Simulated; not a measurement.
Reactions of CH4BrFOSi, SMILES `OC(F)[SiH2]Br`.

Computed with an electronic-structure code on PBE0-D4/def2-TZVP structures; ΔE is electronic, products minus reactants. CCSD(T)/CBS is the MP2 limit (def2-TZVPP, def2-QZVPP) plus CCSD(T) − MP2 in def2-TZVPP, frozen cores. This one scheme is used for every species. DFT in def2-TZVPP. B3LYP here is the variant with VWN-RPA as its local correlation; programs differ in this. For Br outer-core shells are correlated without core-valence functions, which leaves a few kJ/mol of doubt a bond. Scalar relativity is left out up to krypton. One conformer a species, not always the lowest.

```csv
reaction,CCSD(T)/CBS(def2) (kJ/mol)
`OC(F)[SiH2]Br` + `C[SiH2]NCO` → `OCN[SiH2]Br` + `C[SiH2]C(O)F`,?
`OC(F)[SiH2]Br` + NH₃ → `N[SiH2]C(O)F` + HBr,39
`OC(F)[SiH2]Br` + `N[SiH3]` → `[SiH3]N[SiH2]Br` + `OCF`,?
`OC(F)[SiH2]Br` + `CO[Si](O)([SiH3])Cl` → `OC(F)[SiH2][SiH3]` + `CO[Si](O)(Cl)Br`,-8
`OC(F)[SiH2]Br` + `[OH][AlH2]` → `[AlH2][O][SiH2]Br` + `OCF`,-153
`OC(F)[SiH2]Br` + HBr → `Br[SiH2]Br` + `OCF`,-121
```

Fill in the missing values. (Estimate.)

Computed: `OC(F)[SiH2]Br` + `C[SiH2]NCO` → `OCN[SiH2]Br` + `C[SiH2]C(O)F`: -10.6 kJ/mol; `OC(F)[SiH2]Br` + `N[SiH3]` → `[SiH3]N[SiH2]Br` + `OCF`: -101.2 kJ/mol.

Largest T1 diagnostic: 0.013, for `OC(F)[SiH2][SiH3]`.

Wall-clock times of runs on species here: PBE0-D4/def2-TZVP relaxation (16 runs), 2.4 to 78 s each. They ran on 2 to 4 threads of various AMD EPYC, Arm Neoverse and Intel Xeon processors (where recorded), plus one NVIDIA H100 GPU for 3 of the runs. Some shared hosts and GPUs; development build.
